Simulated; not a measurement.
Calculated with an electronic-structure code (gas phase, PBE0-D4/def2-TZVP geometries, no zero-point term in ΔE). CCSD(T)/CBS adds triple-zeta CCSD(T) − MP2 to the extrapolated MP2 energy (def2 sets, frozen cores). This one scheme is used for every species. DFT in def2-TZVPP. B3LYP here is the variant with VWN-RPA as its local correlation; programs differ in this. For Ge outer-core shells are correlated without core-valence functions, which leaves a few kJ/mol of doubt a bond. Scalar relativity is left out up to krypton. One conformer a species, not always the lowest.

Reaction (substitution at a C–Si bond): `O[SiH2][CH2][GeH2][OH]` + NH₃ → `N[CH2][GeH2][OH]` + `O[SiH3]`

| level | ΔE (kcal/mol) | difference from CCSD(T)/CBS |
| --- | --- | --- |
| PBE-D4 | 29.4 | -0.9 |
| PBE0-D4 | 29.8 | -0.5 |
| B3LYP-D4 | 29.0 | -1.3 |
| ωB97M-V | 30.0 | -0.3 |
| B3LYP | 26.6 | -3.7 |
| CCSD(T)/def2-TZVPP | 29.8 | -0.5 |
| SCS-MP2/def2-QZVPP | 29.1 | -1.2 |
| HF/CBS(def2) | 24.6 | -5.7 |
| MP2/CBS(def2) | 31.7 | 1.4 |
| CCSD/CBS(def2) | 29.5 | -0.8 |
| CCSD(T)/CBS | 30.3 | 0 |

Largest T1 diagnostic among the species: 0.011.

In def2-TZVPP, CCSD(T) changes the Hartree–Fock value by +5.1 kcal/mol (the triples alone add +0.8 kcal/mol) and MP2 changes it by +6.4 kcal/mol. The D4 term adds +2.5 kcal/mol with B3LYP and +1.4 kcal/mol with PBE0; it sums over pairs of atoms, weighted by their polarisabilities, and B3LYP, whose exchange is more repulsive, gets the larger term.

CCSD(T)/CBS has its own doubt, a few kJ/mol and more with outer-core shells, so smaller differences from it don't rank the levels.

Wall times of runs on species here (4 to 13 atoms): PBE-D4/def2-TZVPP single point (4 runs), 1.1 to 2.8 s each on 2 to 4 threads, plus one NVIDIA H100 GPU for one of the runs; PBE0-D4/def2-TZVP relaxation (4 runs), 2.4 s to 1.8 min each on 2 to 4 threads, plus one NVIDIA H100 GPU for one of the runs. They ran on AMD EPYC 7R13 or Arm Neoverse V1 (where recorded). Some hosts and some GPUs were shared, so the times are rough. The program was a development build.
